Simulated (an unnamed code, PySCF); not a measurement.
Gas-phase reaction 5 R1 + R2 → P1 + P2 + P3 + 3 P4, each structure at its B3LYP-D3(BJ)/def2-SVP stationary point, reached from a drawn start (curvature not checked).
P1: CH4 (SMILES C), charge 0, multiplicity 1.
R1: H2 (SMILES [H][H]), charge 0, multiplicity 1.
P2: H2O (SMILES O), charge 0, multiplicity 1.
P3: NH3 (SMILES N), charge 0, multiplicity 1.
P4: SiH4 (SMILES [SiH4]), charge 0, multiplicity 1.
R2: CH11NOSi3 (SMILES C[SiH](N[SiH3])O[SiH3]), charge 0, multiplicity 1.

| level | reaction energy (kJ/mol) | minus MP2/CBS(cc-pV(T+d)Z, cc-pV(Q+d)Z) + ΔCCSD(T)/cc-pV(D+d)Z |
|---|---|---|
| HF/cc-pV(D+d)Z | 84.7 | -121.4 |
| PBE/def2-TZVPP | 159.8 | -46.3 |
| PBE-D3(BJ)/def2-TZVPP | 182.8 | -23.3 |
| r2SCAN-D4/def2-TZVPP | 214.7 | 8.6 |
| B3LYP-D3(BJ)/def2-TZVPP | 202.7 | -3.4 |
| PBE0-D4/def2-TZVPP | 183.6 | -22.5 |
| M06-2X/def2-TZVPP | 245.9 | 39.8 |
| wB97M-V/def2-TZVPP | 205.9 | -0.2 |
| MP2/cc-pV(T+d)Z | 240.1 | 34.0 |
| MP2/cc-pV(Q+d)Z | 242.4 | 36.2 |
| SCS-MP2/cc-pV(D+d)Z | 155.4 | -50.7 |
| SCS-MP2/cc-pV(T+d)Z | 219.5 | 13.4 |
| CCSD/cc-pV(D+d)Z | 125.2 | -80.9 |
| MP2/CBS(cc-pV(T+d)Z, cc-pV(Q+d)Z) + ΔCCSD(T)/cc-pV(D+d)Z | 206.1 | 0.0 |

 The comparison column counts from a level with limits of its own.

P less R. No zero-point or thermal terms. One arrangement of each flexible species, with no search for the lowest.

Frozen-core correlation throughout. CBS: X⁻³ extrapolation of the correlation energy, Hartree–Fock from the larger set.

Run with the unnamed code; PySCF for M06-2X and the D3/D4 terms. No computed number here is a measurement.
